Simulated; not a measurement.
Species: V. Configuration: [Ar] 4s2 3d(up 2.5, down 0.5) (fractional occupations, a model configuration). Calculated with a radial shooting solver on a logarithmic mesh with Libxc functionals: scalar-relativistic Kohn-Sham, BLYP, spin-polarised, spherical densities, finite nucleus; Fermi nuclear charge, rms radius 3.6002 fm.

Normalised radial functions P(r) = r R(r), r in bohr:

r         3p down  3d down
0.002855   0.0012   0.0000
0.003271   0.0016   0.0000
0.003747   0.0020   0.0000
0.004293   0.0026   0.0000
0.004919   0.0034   0.0000
0.005635   0.0043   0.0000
0.006456   0.0056   0.0000
0.007397   0.0072   0.0000
0.008475   0.0093   0.0000
0.009709   0.0120   0.0001
0.01112    0.0154   0.0001
0.01274    0.0198   0.0002
0.0146     0.0253   0.0002
0.01673    0.0323   0.0003
0.01916    0.0411   0.0005
0.02196    0.0520   0.0007
0.02516    0.0657   0.0010
0.02882    0.0825   0.0015
0.03302    0.1029   0.0022
0.03783    0.1276   0.0032
0.04334    0.1571   0.0047
0.04965    0.1916   0.0067
0.05689    0.2313   0.0096
0.06518    0.2759   0.0136
0.07467    0.3248   0.0191
0.08555    0.3764   0.0267
0.09801    0.4281   0.0370
0.1123     0.4766   0.0508
0.1286     0.5171   0.0689
0.1474     0.5436   0.0924
0.1702     0.5490   0.1243
0.195      0.5250   0.1620
0.2234     0.4661   0.2079
0.256      0.3676   0.2623
0.2933     0.2279   0.3250
0.336      0.0498   0.3948
0.3849    -0.1582   0.4696
0.441     -0.3822   0.5462
0.5053    -0.6035   0.6204
0.5789    -0.8010   0.6876
0.6632    -0.9540   0.7428
0.7598    -1.0450   0.7803
0.8705    -1.0647   0.7963
0.9973    -1.0151   0.7895
1.143     -0.9084   0.7613
1.309     -0.7637   0.7149
1.5       -0.6026   0.6548
1.718     -0.4455   0.5854
1.969     -0.3072   0.5113
2.255     -0.1965   0.4359
2.584     -0.1158   0.3626
2.96      -0.0623   0.2937
3.392     -0.0302   0.2306
3.886     -0.0131   0.1748
4.452     -0.0049   0.1272
5.1       -0.0016   0.0883
5.843     -0.0004   0.0581
6.695     -0.0001   0.0358
7.67      0.0000   0.0206
8.787     0.0000   0.0109
10.07     0.0000   0.0053
11.53     0.0000   0.0023

3p down: eigenvalue -42.705 eV, 1 radial node at r = 0.348 bohr, <r> = 1.02 bohr, 90 % of the charge inside 1.58 bohr. 3d down: eigenvalue -4.138 eV, 0 radial nodes, <r> = 1.51 bohr, 90 % of the charge inside 2.73 bohr.

Timing: the calculation behind this took 0.24 s of wall time on one thread (processor not recorded).
